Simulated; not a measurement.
trans-MnH(PMe3)(CO)4 (C7H10MnO4P), relaxed as a singlet with RKS PBE-D4/def2-SVP, starting from the GFN2-xTB geometry. Force threshold 0.03 eV/Å.

The restricted singlet is unstable towards broken spin symmetry in Hartree–Fock (as tested in another run); at PBE-D4/def2-SVP this wasn't settled.

Start:

```csv
atom,x (Å),y (Å),z (Å)
Mn1,1.1277,0.6453,1.0872
H2,2.0657,1.2617,2.0664
P3,-0.3526,-0.2054,-0.3443
C4,-1.9037,-0.8392,0.3774
C5,-0.9955,0.9348,-1.6149
C6,0.1741,-1.6220,-1.3643
H7,-2.5621,-1.1909,-0.4191
H8,-2.3965,-0.0420,0.9369
H9,-1.6796,-1.6629,1.0571
H10,-1.4488,1.8010,-1.1294
H11,-0.1747,1.2734,-2.2492
H12,-1.7418,0.4222,-2.2245
H13,1.0347,-1.3309,-1.9693
H14,0.4629,-2.4483,-0.7124
H15,-0.6457,-1.9333,-2.0140
C16,2.3855,-0.5195,0.5985
O17,3.1457,-1.2962,0.2396
C18,-0.1429,1.8009,1.5663
O19,-1.0145,2.5010,1.8143
C20,1.7297,1.7709,-0.1586
O21,2.0886,2.4561,-1.0020
C22,0.6038,-0.5019,2.3481
O23,0.2399,-1.2746,3.1104
```

```tsv
step	energy (eV)	largest force component (eV/Å)	SCF passes
1	-56176.7001	2.279	37
2	-56177.0441	0.474	29
3	-56177.0866	0.415	23
4	-56177.1013	0.273	22
5	-56177.1136	0.222	30
6	-56177.1201	0.087	22
7	-56177.1229	0.440	27
8	-56177.1266	0.093	23
9	-56177.1279	0.033	23
10 (rejected)	-56177.1279	0.065	22
11	-56177.1282	0.015	22
```

Force components are those of the run's own axes.

End:

```tsv
atom	x (Å)	y (Å)	z (Å)
Mn1	1.072	0.609	1.031
H2	2.069	1.244	2.054
P3	-0.419	-0.272	-0.433
C4	-1.974	-0.899	0.336
C5	-1.050	0.916	-1.696
C6	0.107	-1.702	-1.472
H7	-2.680	-1.289	-0.425
H8	-2.458	-0.077	0.899
H9	-1.722	-1.705	1.053
H10	-1.512	1.781	-1.181
H11	-0.199	1.289	-2.298
H12	-1.798	0.444	-2.365
H13	0.983	-1.413	-2.083
H14	0.409	-2.543	-0.818
H15	-0.715	-2.032	-2.139
C16	2.312	-0.609	0.489
O17	3.086	-1.397	0.125
C18	-0.242	1.777	1.493
O19	-1.108	2.509	1.762
C20	1.902	1.893	0.060
O21	2.486	2.737	-0.487
C22	0.785	-0.348	2.542
O23	0.667	-0.911	3.553
```

By distances, no bond broke or formed. The bond that changes most is Mn1–H2, from 1.49 to 1.56 Å (atoms count from 1).

No frequencies were taken in this run, so the end may be a saddle point.

Run time 34 s (6 threads of Intel Xeon on a shared host).
